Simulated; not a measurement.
All-electron atom: Ta+ in [Xe] 4f14 5d3 6s1.

All-electron calculation, scalar-relativistic Kohn-Sham, LDA (Slater exchange, VWN5 correlation), spin-polarised, spherical densities, point nucleus; open shells are filled with parallel spins first (spin-orbit coupling, left out, can overturn this in heavy ions). Program: a radial shooting solver on a logarithmic mesh with Libxc functionals.

Energy parts (eV):
part                       energy
total                  -424365.16
kinetic                 466222.03
electron-nucleus      -1047855.23
Hartree                 165589.76
exchange-correlation     -8321.73

Orbitals (lengths in bohr, moments of r in powers of bohr; <r^-3> diverges for s and p1/2):
orbital	occ.	eigenvalue (eV)	<r>	<1/r>	<r^-3>
1s up	1	-67321.81	0.01867	85.40	-
1s down	1	-67321.79	0.01867	85.40	-
2s up	1	-11573.63	0.07899	19.95	-
2s down	1	-11573.51	0.07899	19.95	-
2p up	3	-10146.94	0.07059	18.14	18730
2p down	3	-10146.85	0.07059	18.14	18730
3s up	1	-2656.230	0.2050	7.382	-
3s down	1	-2656.186	0.2050	7.382	-
3p up	3	-2231.974	0.2050	6.832	4154
3p down	3	-2231.927	0.2050	6.832	4154
3d up	5	-1736.144	0.1857	6.462	537.2
3d down	5	-1736.069	0.1857	6.462	537.2
4s up	1	-546.5476	0.4590	3.136	-
4s down	1	-546.4459	0.4590	3.136	-
4p up	3	-407.3174	0.4880	2.852	961.8
4p down	3	-407.2123	0.4880	2.852	961.8
4d up	5	-229.1231	0.5234	2.532	105.9
4d down	5	-228.9893	0.5232	2.533	105.9
5s up	1	-80.7869	1.102	1.211	-
5s down	1	-79.6937	1.096	1.218	-
5p up	3	-47.3364	1.298	1.010	132.1
5p down	3	-45.8549	1.287	1.020	135.4
4f up	7	-32.1356	0.6417	1.999	17.24
4f down	7	-31.8294	0.6369	2.007	17.36
6s up	1	-12.5797	3.002	0.4204	-
5d up	3	-11.4968	2.090	0.6228	5.919
6s down	0	-10.5242	3.137	0.4025	-
5d down	0	-9.3452	2.113	0.6246	6.089
6p up	0	-7.2162	3.871	0.3239	12.64
6p down	0	-5.8224	4.236	0.2934	9.429
7s up	0	-3.2364	7.160	0.1789	-
7s down	0	-2.9228	7.686	0.1672	-

The highest occupied level is 5d up at -11.497 eV. Spin moment in Bohr magnetons: 4. Summed over all electrons, <r^2> = 53.26 bohr^2, which gives a Langevin (diamagnetic) susceptibility term of -42.2 x 10^-6 cm^3/mol.

The run behind this needed 0.34 s of wall time on one thread (processor not recorded).
